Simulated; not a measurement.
Computed with an electronic-structure code on PBE0-D4/def2-TZVP structures; ΔE is electronic, products minus reactants. CCSD(T)/CBS adds triple-zeta CCSD(T) − MP2 to the extrapolated MP2 energy (def2 sets, frozen cores). Functionals use def2-TZVPP. B3LYP here is the variant with VWN-RPA as its local correlation; programs differ in this. One conformer a species, not always the lowest. Close contacts that the SMILES don't draw, and that count in the energies: S···B 2.13 Å in `CB[SiH](O)S`.

Consider the redistribution: `CBC1[SiH2][SiH2]1` + `C[SiH](O)S` → `CB[SiH](O)S` + `CC1[SiH2][SiH2]1`.

| level | ΔE (kcal/mol) |
| --- | --- |
| PBE-D4 | 28.6 |
| B3LYP-D4 | 34.9 |

(1) What does CCSD(T)/CBS give? (Estimate.)

Largest T1 diagnostic among the species: 0.013.

Results:

(1) Computed: +36.0 kcal/mol. The listed levels differ from it by -7.4, -1.1 kcal/mol.

In def2-TZVPP, CCSD(T) changes the Hartree–Fock value by −11.0 kcal/mol (the triples alone add −1.8 kcal/mol) and MP2 changes it by −10.5 kcal/mol. From PBE to PBE0 (25 % exact exchange), in def2-TZVPP and without D4, ΔE moves by +3.3 kcal/mol.

CCSD(T)/CBS has its own doubt, a few kJ/mol and more with outer-core shells, so smaller differences from it don't rank the levels.

Wall-clock times of runs on species here (10 to 14 atoms): PBE-D4/def2-TZVPP single point (4 runs), 2.8 to 3.2 s each; PBE0-D4/def2-TZVP vibrational analysis (2 runs), 2.5 to 3.6 min each. They ran on 2 to 4 threads of various AMD EPYC and Arm Neoverse processors. The hosts were shared, so the times are rough. The program was a development build.
